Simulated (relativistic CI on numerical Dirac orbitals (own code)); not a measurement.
Ac⁵¹⁺: q coefficients and field-shift factors

Calculated at this level of theory: Dirac-Coulomb-Breit CI, KLI orbitals optimised for each configuration, derivatives by finite differences, unscaled Slater integrals, QED left out (own radial code, finite nucleus).

CI space (outside the closed core [Ar] 3d10): 4s2.4p6.4d2, 4s2.4p6.4d.4f, 4s2.4p5.4d3, 4s.4p6.4d2.4f, 4s2.4p6.4f.5s, 4s2.4p6.4f2, 4s.4p6.4f3, 4p6.4d4, 4p5.4d5. Double excitations out of closed p, d and f shells are left out; levels of such configurations are missing from the list, as are those of other unlisted configurations, and high levels can miss mixing partners.

With x = (α/α₀)² − 1 an excitation energy changes as ω = ω₀ + qx; K = 2q/ω₀ is the relative enhancement. Terms are leading LS components, so labels can repeat. The field-shift factor is F = δν/δ⟨r²⟩ for the transition from the lowest level.

Lowest level 4s2.4p6.4d2 3F_2.

```tsv
Level	ω₀ (cm⁻¹)	q (cm⁻¹)	K	F (GHz/fm²)
4s2.4p6.4d2 3P_0	92421	7502	0.162	0.932
4s2.4p6.4d2 3F_3	390491	416900	2.14	25.6
4s2.4p6.4d2 3P_2	432665	416400	1.92	26.2
4s2.4p6.4d2 3P_1	448950	419000	1.87	26.6
4s2.4p6.4d2 1G_4	451254	419300	1.86	26.6
4s2.4p6.4d2 3F_4	815748	831900	2.04	51.6
4s2.4p6.4d2 1D_2	848013	836000	1.97	52.3
4s2.4p6.4d2 1S_0	941320	833000	1.77	52
4s2.4p5.4d3 3D°_2	1715943	122700	0.143	33.8
4s2.4p5.4d3 5D°_1	1741210	137100	0.157	36.3
4s2.4p5.4d3 5D°_0	1755482	122800	0.14	37.2
4s2.4p5.4d3 3F°_3	1769161	120700	0.136	32.7
4s2.4p5.4d3 5F°_3	2059485	532000	0.517	57.7
```

At this charge energies of transitions that change n are usually good to better than 1 %, and those within a shell (Δn = 0) to a few per cent.
